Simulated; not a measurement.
Basis-set extrapolation for C3H9BSi (`CB/C=C/[SiH3]`) (PBE0-D4/def2-TZVP geometry, frozen core). Multiplicity 1, RHF reference.

```
                      def2-TZVPP   def2-QZVPP
                 HF  -432.500954  -432.516606
    MP2 correlation    -0.724196    -0.770908
CCSD(T) correlation    -0.819349      not run
```

Energies in hartree. Use E(X) = E(∞) + A·exp(−7.88·√X) for Hartree–Fock and E(X) = E(∞) + B·X^(−2.97) for correlation, with X = 3 and 4, and add CCSD(T) minus MP2 of the smaller set to the MP2 limit.

Question: What is the CCSD(T) energy at the basis-set limit?

Answer: HF limit: -432.516606 + (-0.015652) × 0.13774 = -432.51876. MP2 limit: -0.770908 + (-0.046712) × 0.74074 = -0.80551. Higher-order term: -0.819349 − (-0.724196) = -0.09515. Total: -433.41942 hartree, 260.2 kJ/mol below CCSD(T)/def2-TZVPP.

Wall times of runs on this molecule (14 atoms): PBE0-D4/def2-TZVPP single point, 6 s; CCSD(T)/def2-TZVPP single point, 4.6 min. They ran on 4 threads of Arm Neoverse V1. The hosts were shared with other jobs. The program was a development build.
